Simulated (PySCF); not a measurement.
Estimate the missing entries of this data sheet.

Species: CoCl(CO)4, C₄ClCoO₄ (singlet state).
SMILES: `[O+]#[C-]->[Co]([Cl])(<-[C-]#[O+])(<-[C-]#[O+])<-[C-]#[O+]`

```json
{"property": "point group", "level": "PBE0-D3(BJ)/def2-SVP", "value": "?"}
{"property": "rotational constants A, B, C", "level": "PBE0-D3(BJ)/def2-SVP", "value": "?"}
{"property": "dipole moment", "level": "B3LYP/def2-SVPD", "value": "3.27 D"}
{"property": "HOMO energy", "level": "B3LYP/def2-SVPD", "value": "-7.48 eV"}
{"property": "LUMO energy", "level": "B3LYP/def2-SVPD", "value": "-2.96 eV"}
{"property": "lowest singlet excitation", "level": "TDDFT B3LYP/def2-SVPD", "value": "2.58 eV (481 nm, f = 0.000)"}
{"property": "strongest line among the 15 lowest singlet transitions", "level": "TDDFT B3LYP/def2-SVPD", "value": "S12/S13 at 4.75 eV (261 nm, f = 0.041 summed over these states)"}
{"property": "lowest triplet excitation (Tamm–Dancoff)", "level": "TDA B3LYP/def2-SVPD", "value": "?"}
{"property": "static isotropic polarisability", "level": "B3LYP/def2-SVPD", "value": "101.9 au"}
{"property": "vertical ionisation energy", "level": "ΔSCF B3LYP/def2-SVPD", "value": "?"}
{"property": "electronic spatial extent ⟨r²⟩ about the centre of nuclear charge", "level": "B3LYP/def2-SVPD", "value": "?"}
{"property": "13C chemical shifts (computed TMS as zero) by class", "level": "GIAO B3LYP/pcSseg-1 (pcSseg-2 on Co)", "value": "219.0 (4 C) ppm"}
```

The electronic properties come from PySCF, for the isolated species, density fitting. Geometry: PBE0-D3(BJ)/def2-SVP; no solvent or vibrations. NMR classes are plain means over equivalent atoms (diastereotopic ones count apart unless rotation or inversion swaps them), as if these changed places fast; in this geometry the members of some classes differ.

Problem. Give the point group.

Solution. C3v.

Problem. The rotational constants A, B, C?

Solution. 0.951, 0.822, 0.816 GHz.

Problem. What is the lowest triplet excitation (Tamm–Dancoff)?

Solution. 1.82 eV.

Problem. What is the vertical ionisation energy?

Solution. 9.13 eV.

Problem. What is the electronic spatial extent ⟨r²⟩ about the centre of nuclear charge?

Solution. 1731 bohr².

The rotational constants are those of a prolate symmetric top; the small spread among constants that symmetry makes equal is optimisation noise. The polarisability is 15.10 Å³ as a volume (1 au = 0.148185 Å³), or 1.02 au for each of the 100 electrons. The ΔSCF ionisation energy exceeds −ε(HOMO) by 1.65 eV with B3LYP. The vertical singlet–triplet gap S1 − T1 is 0.76 eV (TDDFT singlet less Tamm–Dancoff triplet). A dipole of 3.27 D is allowed in C3v, and pure rotational transitions are dipole-allowed. The dipole matches unit charges of opposite sign 0.68 Å apart (1 e·Å = 4.8032 D).

For the geometry optimisation (PBE0-D3(BJ)/def2-SVP), on an Intel Xeon 6975P-C with one thread, shared host with 192 logical CPUs at a one-minute load of 52, this took 81 s wall and 0.70 GiB of memory at its peak.
